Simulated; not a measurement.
`O[SiH](S)S`. Charge 0, multiplicity 1.

Cartesian coordinates in Å:
```
O -0.991 -1.308 0.823
Si -0.578 -0.048 -0.135
S 0.975 -0.748 -1.422
S 0.062 1.721 0.871
H -0.313 -1.697 1.378
H -1.823 0.333 -0.829
H 1.364 0.485 -1.786
H 1.304 1.262 1.100
```

**Question.** What are the harmonic wavenumbers in cm⁻¹ at PBE0-D4/def2-TZVP (finite differences of forces, unscaled)? (Estimate.)

**Answer.** Computed: 139, 164, 213, 267, 273, 304, 470, 543, 667, 733, 780, 842, 884, 933, 2274, 2707, 2719, 3915.

**Question.** Is this a minimum?

**Answer.** Yes, all 18 modes are real.

**Question.** Give the ideal-gas thermochemistry at 298.15 K and 1 bar (rigid rotor, harmonic oscillator; point group C1, symmetry number 1).

**Answer.** Zero-point energy 112.6 kJ/mol; H(298) − E = 133.2 kJ/mol; entropy 342.7 J/(mol·K), of which translation 167.7, rotation 114.2, vibration 60.7; G(298) − E = 31.1 kJ/mol.

**Question.** And at 400, 500, 600, 800 and 1000 K?

**Answer.** 
```
T (K)  H − E (kJ/mol)  S (J/mol/K)  G − E (kJ/mol)
  400           144.7        375.6            -5.5
  500           157.1        403.3           -44.5
  600           170.4        427.4           -86.1
  800           198.5        467.9          -175.8
 1000           228.5        501.2          -272.8
```

Wall times of runs on this molecule (8 atoms): PBE0-D4/def2-TZVP relaxation, 29 s; PBE0-D4/def2-TZVP vibrational analysis, 1.8 min. They ran on 2 threads of Arm Neoverse V2. The hosts were shared, so the times are rough. The program was a development build.
